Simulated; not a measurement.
Reactions of C2H5F2In (`C[CH2][In]([F])[F]`).

Program: an electronic-structure code. Geometries: PBE0-D4/def2-TZVP. ΔE: electronic, gas phase. CBS: MP2 limit from def2 TZ/QZ plus the TZ coupled-cluster correction, frozen cores. This one scheme is used for every species. DFT in def2-TZVPP. B3LYP here is the variant with VWN-RPA as its local correlation; programs differ in this. def2 core potentials past Kr. For Ga, In outer-core shells are correlated without core-valence functions, which leaves a few kJ/mol of doubt a bond. Scalar relativity is left out up to krypton. One conformer a species, not always the lowest.

| reaction | PBE-D4 (kJ/mol) | HF/CBS(def2) (kJ/mol) | B3LYP-D4 (kJ/mol) | CCSD(T)/CBS(def2) (kJ/mol) |
| --- | --- | --- | --- | --- |
| `C[CH2][In]([F])[F]` + `CC` → `C[CH2][In]([F])[CH2]C` + H–F | 88 | 121 | 95 | 82 |
| `C[CH2][In]([F])[F]` + H₂ → `[CH3][In]([F])[F]` + CH₄ | -77 | -101 | -82 | -79 |
| `C[CH2][In]([F])[F]` + H₂S → `CCS` + `[F][InH][F]` | 32 | 20 | 32 | 37 |
| `C[CH2][In]([F])[F]` + H₂ → `C[CH2][InH][F]` + H–F | 47 | 41 | 48 | 44 |
| `C[CH2][In]([F])[F]` + NH₃ → `[NH2][In]([F])[F]` + `CC` | -8 | -26 | -11 | -12 |
| `C[CH2][In]([F])[F]` + `OB(O)F` → `COB(O)F` + `[CH3][In]([F])[F]` | 42 | 29 | 37 | 44 |
| `C[CH2][In]([F])[F]` + H₂ → `[F][InH][F]` + `CC` | -32 | -70 | -38 | -31 |
| `C[CH2][In]([F])[F]` + CH₃NH₂ → `C[NH][In]([F])[F]` + `CC` | -5 | -18 | -9 | -11 |
| `C[CH2][In]([F])[F]` + `[OH][Ga]([F])[Cl]` → `CC[O][Ga]([F])[Cl]` + `[F][InH][F]` | 66 | 49 | 61 | 72 |

Largest T1 diagnostic: 0.017, for `[F][InH][F]`.

Wall-clock times of runs on species here (2 to 16 atoms): PBE0-D4/def2-TZVPP single point (19 runs), 0.05 to 7 s each on 2 to 4 threads, plus one NVIDIA H100 GPU for 2 of the runs; PBE0-D4/def2-TZVP vibrational analysis (19 runs), 0.15 s to 3.5 min each on 2 to 4 threads, plus one NVIDIA H100 GPU for 2 of the runs. They ran on various AMD EPYC, Arm Neoverse and Intel Xeon processors (where recorded). Some hosts and some GPUs were shared, so the times are rough. The program was a development build.
